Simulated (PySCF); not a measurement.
Compound: C2H5AsSi.
Bonds: C1–C2 (triple), C2–Si3, Si3–As4. Hydrogens: H5 on C1; H6, H7 on Si3; H8, H9 on As4.

Computed by this run: PySCF 2.14.0, PBE0-D3(BJ)/def2-SVP geometry optimisation, gas phase; density fitting, grid level 1; the optimiser is geomeTRIC in internal coordinates, started from a GFN2-xTB structure with every atom displaced at random (about 0.01 Å).

Geometry at step 0:
```
atom  x, y, z in Å
C1     -2.2902    0.4681    1.0216
C2     -1.3298   -0.0152    0.5477
Si3     0.1954   -0.7488   -0.1843
As4     1.9994    0.7762    0.0814
H5     -3.1825    0.9184    1.4160
H6      0.4810   -1.9822    0.5714
H7     -0.1088   -1.1069   -1.5643
H8      2.8338    0.0295   -0.9086
H9      1.4595    1.6437   -1.0146
```

Task: What forces act on the atoms?

Result: 
```tsv
atom	Fx (eV/Å)	Fy (eV/Å)	Fz (eV/Å)
C1	-4.100	2.086	1.882
C2	4.279	-2.011	-2.015
Si3	-0.237	0.381	0.616
As4	-0.242	-0.032	0.630
H5	0.004	-0.017	0.073
H6	0.179	-0.290	0.162
H7	-0.040	-0.112	-0.678
H8	0.389	-0.386	-0.348
H9	-0.233	0.380	-0.322
```

The largest, 5.14 eV/Å, acts on C2; the rms over all components is 1.408 eV/Å. The forces sum to zero within rounding, as they must for an isolated molecule in no field.

Task: Give the force on C2 in Eh/bohr and in nN.

Result: 5.140 eV/Å ÷ 51.422 = 0.09995 Eh/bohr, and 5.140 eV/Å × 1.602 = 8.23 nN.

Task: How far is this geometry from the end of the optimisation?

Result: 0.146 eV above it, and 0.048 Å rms away after alignment. The bonds farthest from their final lengths, with half the difference of the two atoms' forces along the bond (positive lengthens):

```
  bond  now (Å)  final (Å)  force along bond (eV/Å)
 C1≡C2    1.175      1.217                    +5.05
Si3–H7    1.458      1.492                    +0.65
As4–H8    1.495      1.527                    +0.59
As4–H9    1.498      1.525                    +0.47
Si3–H6    1.474      1.493                    +0.20
C2–Si3    1.844      1.833                    -2.87
```

The angle farthest from its final value is C2–Si3–H6, 106.8° against 109.3°.

Of the 6 listed bonds off by 0.010 Å or more, this force points towards the final length in 6.

The cost below is that of the whole optimisation. Hardware: AMD EPYC 9R45, one thread, on a shared host. Cost: 14 s, 0.42 GiB resident at most.
